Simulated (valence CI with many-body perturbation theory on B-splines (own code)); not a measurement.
**Questions on Th48+**

Method: configuration interaction combined with many-body perturbation theory (CI+MBPT): six valence electrons over a frozen Dirac-Fock core [Kr], radial functions for each j: 7 s, 7 p, 8 d, 6 f, 4 g, 1 h, with the one-electron correlation potential Σ1 (screened to all orders), the two-electron term Σ2, the three-electron term Σ3, Breit, model QED; selected single and double excitations, second order for the rest, scaled by the run's own slope (own B-spline code, finite nucleus).

No measured spectrum was set against this ion. As an estimate, large intervals hold to a few tenths of a per cent, small ones and those within an open d or f shell to about a per cent. Among the levels kept, up to 660 cm⁻¹ of a level comes from second order outside the variational space, and about a tenth of that is noise between levels of different J, which matters for small intervals. The list stops below the first excitations out of the core. Only levels of the ground parity were solved; by the run's estimate the other parity begins above the list, which can be wrong where configurations are misplaced.

Levels are named by their leading jj configuration (3d3/2^4 stands for four electrons in 3d with j = 3/2), which in mixed levels can hold well under half, so a name can repeat and another be missing.

Rates and lifetimes use the calculated energies. Strong lines usually hold to 10 to 20 %, long lifetimes can be off by a factor of two.

(1) What is the ground level?

(2) How well does LS coupling describe the low levels?

(3) Name the longest-lived excited levels whose lifetime is computed, and their main decay.

(4) What is the ionisation energy?

Results:

(1) (4d3/2^4 4d5/2^2) J=4, composition 42 % 4d⁶ ³F + 27 % 4d⁶ ⁵D + 15 % 4d⁶ ¹G, g = 1.227.

(2) Among the lowest 20 levels the leading LS term, summed over configurations, holds 51 % on average. For single configurations the figures are 51 % in LS and 98 % in jj coupling. Terms mix most in the J = 2 level at 62.78 eV, where the leading one holds 27 %.

(3) (4d3/2^4 4d5/2^2) J=2 at 3.80 eV lives 136 s, mostly by E2 to (4d3/2^4 4d5/2^2) J=4; (4d3/2^4 4d5/2^2) J=0 at 13.47 eV lives 339 ms, mostly by E2 to (4d3/2^4 4d5/2^2) J=2; (4d3/2^3 4d5/2^3) J=6 at 51.60 eV lives 10.0 ms, mostly by E2 to (4d3/2^4 4d5/2^2) J=4.

(4) 2670.1 eV; NIST lists 2669 ± 4 eV (theoretical).

Time and hardware: the calculation behind this took 20 min of wall time on one thread of Intel Xeon at 2.3 GHz. The host was shared with other jobs.
